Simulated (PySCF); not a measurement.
Magnetisability: SMILES COC(=C=O)[Se]C#N, C4H3NO2Se

Geometry (Å), atoms numbered from 1 in this order:
```xyz
11

C    -0.621   -1.315   -0.808
O    -1.363   -0.189   -0.363
C    -0.616    0.810    0.154
C    -0.490    2.059   -0.191
O    -0.254    3.178   -0.392
Se    0.131    0.632    1.975
C     1.770    0.024    1.428
N     2.788   -0.370    1.077
H    -1.355   -2.035   -1.161
H    -0.043   -1.748    0.016
H     0.060   -1.044   -1.620
```

The calculation used GIAO B3LYP/STO-3G magnetisability, rotational g tensor and spin-rotation constants, non-relativistic, gas phase in PySCF 2.14.0. Geometry: GFN2-xTB.

The calculation is non-relativistic, which matters for the atoms heavier than Zn.

Task: How diamagnetic is it, and how anisotropic?

Result: Isotropic -1223 × 10⁻³⁰ J/T², or -73.7 × 10⁻⁶ cm³/mol; principal values -1317, -1228, -1124 × 10⁻³⁰ J/T², anisotropy 167 × 10⁻³⁰ J/T² (root of half the summed squared differences of the principal values). The susceptibility is in cgs units.

Task: Split it along the inertial axes a, b, c into diamagnetic and paramagnetic parts about the centre of mass, with the quadrupole moment.

Result: 
```csv
axis,χ (10⁻⁶ cm³/mol),diamagnetic (10⁻⁶ cm³/mol),paramagnetic (10⁻⁶ cm³/mol),summed x² of all electrons (Å²),quadrupole Θ (D Å)
a,-75.6,-813.0,737.5,162.7,-3.20
b,-70.7,-965.8,895.1,126.7,+7.23
c,-74.7,-1228.0,1153.4,64.9,-4.03
```
Anisotropies 2χaa − χbb − χcc = -5.8 and 2χbb − χaa − χcc = +8.8 × 10⁻⁶ cm³/mol. Θ is traceless in Buckingham's convention.

Task: And the rotational g tensor?

Result: 
```tsv
axis	rotational constant (GHz)	g	nuclear part	electronic part
a	1.5796	-0.0146	0.5326	-0.5472
b	1.2233	-0.0176	0.4968	-0.5144
c	0.9815	-0.0092	0.5226	-0.5318
```
Asymmetric top; isotopes 12C, 1H, 14N, 16O, 80Se; no vibrational averaging.

The PySCF run behind this (11 atoms in its input) took 8.3 s of wall time on one thread of Intel Xeon Platinum 8375C, with a peak memory of 0.7 GiB. The host was shared with other jobs, which can slow a run.
